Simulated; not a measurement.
Consider the substitution at a C–Al bond: `[CH3][Al]([CH3])[CH2]F` + `[CH3][GeH]([OH])[SeH]` → `C[O][GeH]([CH3])[SeH]` + `[CH3][AlH][CH2]F`.

Isolated molecules relaxed with PBE0-D4/def2-TZVP; ΔE leaves out vibrations. CCSD(T)/CBS adds triple-zeta CCSD(T) − MP2 to the extrapolated MP2 energy (def2 sets, frozen cores). DFT in def2-TZVPP. B3LYP here is the variant with VWN-RPA as its local correlation; programs differ in this. For Ge, Se outer-core shells are correlated without core-valence functions, which leaves a few kJ/mol of doubt a bond. Scalar relativity is left out up to krypton. Each species was taken in one conformer, which may not be the lowest.

CCSD(T)/CBS gives +25.0 kcal/mol.

Another level gave +24.2 kcal/mol. Which?
A. B3LYP/def2-TZVPP
B. ωB97X-V/def2-TZVPP
C. HF/def2-TZVPP
D. PBE0/def2-TZVPP

A. B3LYP 24.2, PBE0 25.2, ωB97X-V 23.2, HF/def2-TZVPP 21.7 kcal/mol.

Largest T1 diagnostic among the species: 0.011.

The D4 term adds −0.9 kcal/mol with B3LYP and −0.5 kcal/mol with PBE0; it sums over pairs of atoms, weighted by their polarisabilities, and B3LYP, whose exchange is more repulsive, gets the larger term. In def2-TZVPP, CCSD(T) changes the Hartree–Fock value by +2.3 kcal/mol (the triples alone add +0.1 kcal/mol) and MP2 changes it by +3.8 kcal/mol.

CCSD(T)/CBS has its own doubt, a few kJ/mol and more with outer-core shells, so smaller differences from it don't rank the levels.

Wall-clock times of runs on species here (10 to 13 atoms): PBE0-D4/def2-TZVPP single point (4 runs), 2.6 to 15 s each on 2 to 4 threads, plus one NVIDIA H100 GPU for one of the runs; PBE0-D4/def2-TZVP vibrational analysis (2 runs), 2.3 to 2.6 min each on 2 to 4 threads. They ran on AMD EPYC 7R13 or Arm Neoverse V2. The hosts and some GPUs were shared, and the program was a development build.
